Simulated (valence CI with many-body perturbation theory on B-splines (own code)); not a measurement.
## Energy levels of Fl C

Computed by configuration interaction combined with many-body perturbation theory (CI+MBPT): five valence electrons over a frozen Dirac-Fock core [Ne], radial functions for each j: 9 s, 9 p, 8 d, 6 f, 3 g, 1 h, with the one-electron correlation potential Σ1, the two-electron term Σ2, the three-electron term Σ3, Breit, model QED; selected CI, second order for the rest, scaled by the run's own slope (own B-spline code, finite nucleus).

The last digits are not significant, and no measured levels were compared; by estimate large intervals hold to a few tenths of a per cent, small ones and those within an open d or f shell to about a per cent. Among the levels kept, up to 1500 cm⁻¹ of a level comes from second order outside the variational space, and about a tenth of that is noise between levels of different J, which matters for small intervals. The start configuration was taken from a lighter ion of the sequence.

Levels 1 to 36 of 36, with energies above the lowest level, (3s^2 3p1/2^2 3p3/2) J=3/2. "Leading %" is the weight of the configuration and term that name the level; weights of strongly mixed levels are sums over their largest components and can fall short, so below about 35 % the name and the second component can differ from the true leading terms, or belong to a minority configuration. In the jj column 3d3/2^4 stands for four electrons in 3d with j = 3/2.

| No. | Configuration | Term | J | E (Ry) | Leading % | g | Leading jj | Second component |
| --- | --- | --- | --- | --- | --- | --- | --- | --- |
| 1 | 3s²3p³ | ²P° | 3/2 | 0.00 | 50 | 1.302 | 3s^2 3p1/2^2 3p3/2 (100 %) | 28 % 3s²3p³ ²D° |
| 2 | 3s²3p²3d | ²D | 3/2 | 29.82 | 44 | 0.762 | 3s^2 3p1/2^2 3d3/2 (100 %) | 32 % 3s²3p²3d ⁴F |
| 3 | 3s²3p²3d | ²D | 5/2 | 74.93 | 37 | 1.168 | 3s^2 3p1/2^2 3d5/2 (100 %) | 18 % 3s²3p²3d ⁴D |
| 4 | 3s²3p³ | ⁴S° | 3/2 | 241.33 | 55 | 1.436 | 3s^2 3p1/2 3p3/2^2 (100 %) | 44 % 3s²3p³ ²D° |
| 5 | 3s²3p³ | ²D° | 5/2 | 242.50 | 100 | 1.161 | 3s^2 3p1/2 3p3/2^2 (100 %) |  |
| 6 | 3s²3p³ | ²P° | 1/2 | 244.63 | 100 | 0.610 | 3s^2 3p1/2 3p3/2^2 (100 %) |  |
| 7 | 3s3p⁴ | ⁴P | 5/2 | 266.51 | 63 | 1.409 | 3s 3p1/2^2 3p3/2^2 (93 %) | 30 % 3s3p⁴ ²D |
| 8 | 3s3p⁴ | ²P | 3/2 | 269.25 | 24 | 1.091 | 3s^2 3p1/2 3p3/2 3d3/2 (55 %) | 19 % 3s²3p²3d ⁴F |
| 9 | 3s3p⁴ | ²S | 1/2 | 270.21 | 42 | 1.510 | 3s 3p1/2^2 3p3/2^2 (64 %) | 17 % 3s²3p²3d ⁴D |
| 10 | 3s²3p²3d | ⁴F | 5/2 | 270.33 | 47 | 0.948 | 3s^2 3p1/2 3p3/2 3d3/2 (98 %) | 42 % 3s²3p²3d ²F |
| 11 | 3s²3p²3d | ⁴D | 1/2 | 271.08 | 63 | 0.587 | 3s^2 3p1/2 3p3/2 3d3/2 (84 %) | 13 % 3s²3p²3d ²P |
| 12 | 3s²3p²3d | ⁴D | 3/2 | 271.18 | 24 | 0.914 | 3s^2 3p1/2 3p3/2 3d3/2 (79 %) | 22 % 3s²3p²3d ⁴F |
| 13 | 3s²3p²3d | ²G | 7/2 | 271.65 | 58 | 0.976 | 3s^2 3p1/2 3p3/2 3d3/2 (100 %) | 25 % 3s²3p²3d ²F |
| 14 | 3s²3p²3d | ²D | 5/2 | 276.33 | 37 | 1.115 | 3s^2 3p1/2 3p3/2 3d3/2 (96 %) | 24 % 3s²3p²3d ²F |
| 15 | 3s²3p²3d | ²P | 1/2 | 278.26 | 32 | 1.656 | 3s^2 3p1/2 3p3/2 3d3/2 (80 %) | 26 % 3s²3p²3d ⁴P |
| 16 | 3s²3p²3d | ²D | 3/2 | 278.80 | 24 | 1.171 | 3s^2 3p1/2 3p3/2 3d3/2 (66 %) | 19 % 3s3p⁴ ²P |
| 17 | 3s3p³3d | ⁴D° | 5/2 | 295.82 | 28 | 1.203 | 3s 3p1/2^2 3p3/2 3d3/2 (98 %) | 15 % 3s3p³3d ⁶D° |
| 18 | 3s3p³3d | ⁴D° | 3/2 | 296.01 | 30 | 1.173 | 3s 3p1/2^2 3p3/2 3d3/2 (97 %) | 17 % 3s3p³3d ⁶D° |
| 19 | 3s3p³3d | ⁴P° | 1/2 | 296.48 | 47 | 2.183 | 3s 3p1/2^2 3p3/2 3d3/2 (99 %) | 23 % 3s3p³3d ⁶D° |
| 20 | 3s3p³3d | ²F° | 7/2 | 297.27 | 29 | 1.174 | 3s 3p1/2^2 3p3/2 3d3/2 (99 %) | 21 % 3s3p³3d ⁴F° |
| 21 | 3s3p³3d | ²D° | 3/2 | 299.21 | 20 | 1.003 | 3s 3p1/2^2 3p3/2 3d3/2 (81 %) | 12 % 3s3p³3d ⁴D° |
| 22 | 3s²3p3d² | ⁴G° | 5/2 | 299.48 | 28 | 0.799 | 3s^2 3p1/2 3d3/2^2 (56 %) | 13 % 3s3p³3d ²F° |
| 23 | 3s3p³3d | ⁴D° | 1/2 | 300.86 | 37 | 0.531 | 3s 3p1/2^2 3p3/2 3d3/2 (80 %) | 26 % 3s3p³3d ²P° |
| 24 | 3s²3p3d² | ⁴G° | 5/2 | 302.96 | 21 | 0.844 | 3s 3p1/2^2 3p3/2 3d3/2 (58 %) | 17 % 3s3p³3d ²F° |
| 25 | 3s²3p3d² | ²P° | 1/2 | 308.39 | 41 | 0.612 | 3s^2 3p1/2 3d3/2^2 (80 %) | 28 % 3s²3p3d² ⁴D° |
| 26 | 3s²3p3d² | ²D° | 3/2 | 309.33 | 34 | 0.800 | 3s^2 3p1/2 3d3/2^2 (79 %) | 25 % 3s²3p3d² ⁴F° |
| 27 | 3s²3p²3d | ⁴D | 7/2 | 313.80 | 49 | 1.283 | 3s^2 3p1/2 3p3/2 3d5/2 (100 %) | 36 % 3s²3p²3d ⁴F |
| 28 | 3s²3p²3d | ²G | 9/2 | 315.15 | 66 | 1.150 | 3s^2 3p1/2 3p3/2 3d5/2 (100 %) | 34 % 3s²3p²3d ⁴F |
| 29 | 3s²3p²3d | ²P | 3/2 | 315.59 | 49 | 1.293 | 3s^2 3p1/2 3p3/2 3d5/2 (100 %) | 22 % 3s²3p²3d ⁴P |
| 30 | 3s²3p²3d | ²F | 5/2 | 316.04 | 41 | 1.073 | 3s^2 3p1/2 3p3/2 3d5/2 (100 %) | 25 % 3s²3p²3d ²D |
| 31 | 3s²3p²3d | ⁴P | 5/2 | 317.79 | 43 | 1.281 | 3s^2 3p1/2 3p3/2 3d5/2 (99 %) | 37 % 3s²3p²3d ²D |
| 32 | 3s²3p²3d | ²F | 7/2 | 318.38 | 70 | 1.116 | 3s^2 3p1/2 3p3/2 3d5/2 (100 %) | 18 % 3s²3p²3d ⁴F |
| 33 | 3s²3p²3d | ²D | 3/2 | 319.61 | 59 | 0.917 | 3s^2 3p1/2 3p3/2 3d5/2 (100 %) | 23 % 3s²3p²3d ²P |
| 34 | 3s²3p²3d | ²P | 1/2 | 319.81 | 54 | 1.212 | 3s^2 3p1/2 3p3/2 3d5/2 (99 %) | 39 % 3s²3p²3d ²S |
| 35 | 3s3p²3d² | ⁴F | 3/2 | 326.50 | 44 | 0.502 | 3s 3p1/2^2 3d3/2^2 (100 %) | 21 % 3s3p²3d² ⁶G |
| 36 | 3s3p²3d² | ⁴F | 5/2 | 327.89 | 21 | 1.009 | 3s 3p1/2^2 3d3/2^2 (100 %) | 11 % 3s3p²3d² ²F |

The ionisation energy to 3s²3p² ³P0 of the next ion comes out as 16796 eV. All 36 levels together are meant to be complete up to 330.51 Ry.

Cost: the run behind this needed 52 s of wall time on one thread of Arm Neoverse N1. The host was shared with other jobs.
